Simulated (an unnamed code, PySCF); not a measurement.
Gas-phase reaction in SMILES: ClC(Cl)Cl [chloroform] → Cl[C-](Cl)Cl + H+
Each molecule is optimised on its own at B3LYP-D3(BJ)/def2-TZVP (unnamed code).
Geometry of the first species:
SMILES: ClC(Cl)Cl
```xyz
5

C     -0.0077     0.0005     0.4558
H     -0.0259     0.0016     1.5371
Cl     0.0149     1.6916    -0.0853
Cl     1.4596    -0.8576    -0.0583
Cl    -1.4702    -0.8343    -0.1077
```
Charge 0, spin multiplicity 1.

Property: gas-phase deprotonation energy (0 K, with B3LYP-D3(BJ) harmonic zero-point energies from PySCF), in kcal/mol. Cores are frozen in the correlated levels unless marked. No spin-orbit coupling. No relativistic terms. Anions need diffuse functions: aug- sets have them; def2-D sets add few; the other sets have none. CBS(X,Y): correlation extrapolated as X^-3; Hartree-Fock from the larger set. The bracket is a focal-point correction in the basis named.

```tsv
level	program	gas-phase deprotonation energy (kcal/mol)	minus last row
HF/cc-pV(T+d)Z	unnamed code	367.5	9.7
revPBE-D4/def2-TZVPD	unnamed code + dftd4	353.7	-4.1
PBE0/def2-TZVPD	unnamed code	359.1	1.3
BHLYP/def2-TZVPD	unnamed code	361.5	3.7
MP2/cc-pV(Q+d)Z	unnamed code	361.4	3.6
SCS-MP2/cc-pV(T+d)Z	unnamed code	366.1	8.3
CCSD/STO-3G	unnamed code	417.9	60.1
CCSD/cc-pwCVTZ	unnamed code	366.5	8.7
CCSD(T)/cc-pV(Q+d)Z	unnamed code	360.4	2.6
RI-MP2/CBS(aug-cc-pV(T+d)Z,aug-cc-pV(Q+d)Z)+[CCSD(T)-MP2]/aug-cc-pV(T+d)Z	unnamed code	357.8	0.0
```
